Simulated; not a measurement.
Bh, configuration [Rn] 5f13 6d5.5 7s1.5 7p1 (fractional occupations, a model configuration). Method: Dirac Kohn-Sham, PBE, spin-unpolarised, spherical densities, point nucleus; open shells fill j = l - 1/2 first; computed with a radial shooting solver on a logarithmic mesh with Libxc functionals. Some entries of the table are withheld. Estimate them.

orbital,occ.,eigenvalue (hartree),<r^2> (bohr^2)
1s1/2,2,-6253.785,0.0001634
2s1/2,2,-1243.113,0.002346
2p1/2,2,-1202.636,(1)
2p3/2,4,-893.1935,(2)
3s1/2,2,(3),0.01541
3p1/2,2,-310.5343,0.01362
3p3/2,4,-236.4644,0.01962
3d3/2,4,-210.4111,0.01444
3d5/2,6,-197.1039,0.01597
4s1/2,2,-91.37368,0.06965
4p1/2,2,(4),0.06828
4p3/2,4,(5),0.09295
4d3/2,4,-49.78399,0.08906
4d5/2,6,-46.29889,0.09624
4f5/2,6,-29.86854,0.08406
4f7/2,8,-28.86383,0.08727
5s1/2,2,-22.62696,(6)
5p1/2,2,-19.04439,0.2895
5p3/2,4,-13.34178,0.3924
5d3/2,4,-8.28189,0.4542
5d5/2,6,-7.45629,0.4927
6s1/2,2,-3.77317,1.214
6p1/2,2,-2.58558,1.439
5f5/2,6,-1.63844,(7)
6p3/2,4,-1.52389,2.140
5f7/2,7,-1.48390,(8)
7s1/2,1.5,-0.31054,8.724
6d3/2,4,-0.27702,4.571
6d5/2,1.5,-0.20674,5.468
7p1/2,1,-0.11109,15.79
7p3/2,0,-0.04788,30.65

Answer. 
(1) 2p1/2 <r^2> (bohr^2): 0.001551
(2) 2p3/2 <r^2> (bohr^2): 0.002705
(3) 3s1/2 eigenvalue (hartree): -328.5659
(4) 4p1/2 eigenvalue (hartree): -82.98169
(5) 4p3/2 eigenvalue (hartree): -62.27160
(6) 5s1/2 <r^2> (bohr^2): 0.2751
(7) 5f5/2 <r^2> (bohr^2): 0.7695
(8) 5f7/2 <r^2> (bohr^2): 0.8104

Timing: the calculation behind this took 0.24 s of wall time on one thread (processor not recorded).
